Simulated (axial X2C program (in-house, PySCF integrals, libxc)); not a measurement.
## Photoelectron levels of DbN by EOM-IP-CCSD

Computed with an in-house all-electron X2C program for linear molecules (integrals from PySCF): two-component X2C with atomic mean-field Coulomb and Gaunt terms, Gaussian nuclei, basis Db dyall-cv3z, N dyall-av3z with contracted cores.

R = 1.666 Å (0.960 times 1.735 Å, the PBE0 minimum at charge 0 for the lowest determinant).

Vertical ionisation energies of DbN to the states of DbN⁺:

```
Ω of DbN⁺  vertical IE (eV)  above lowest (cm⁻¹)                  ionised spinor  one-hole weight
      1/2             9.112                    0  53% Db sσ, 18% Db dσ, 11% N pσ             0.97
      1/2             9.693                 4686   59% N pσ, 15% Db dσ, 9% Db pσ             0.93
      3/2            10.496                11166             55% N pπ, 37% Db dπ             0.93
      1/2            10.801                13620             52% N pπ, 32% Db dπ             0.93
```

Question: Take the first Ω = 1/2 and Ω = 3/2 rows of π character: how far apart are they, and which lies lower?

Answer: E(3/2) − E(1/2) = 11166 − 13620 = -2454 cm⁻¹ at EOM-IP-CCSD: inverted, Ω = 3/2 lower. Splittings at this level can be off by ten to twenty per cent.

This point took 32 s on 1 thread of Arm Neoverse N1 (shared host).

Reference electrons by ω block (each with its −ω partner): 1/2: 31, 3/2: 16, 5/2: 7, 7/2: 2. 18 electrons of DbN correlated (inner shells frozen), 84 natural virtual spinors (a truncated set); levels can be off by some tenths of an eV. Roots sought by Ω: (1/2: 4, 3/2: 3, 5/2: 1); the list ends where they run out and leaves out roots under 60 % one-particle weight. The solver can skip a root, and states that need a further excitation, which the method places far too high, are missing though they may lie low or lowest. T1 of the reference 0.027 (Lee–Taylor). Number of frozen shells: Db 5 s, 4 p, 3 d, 2 f; N 1 s. Large amplitudes in the reference (orbital relaxation or multireference character) lower the reliability.
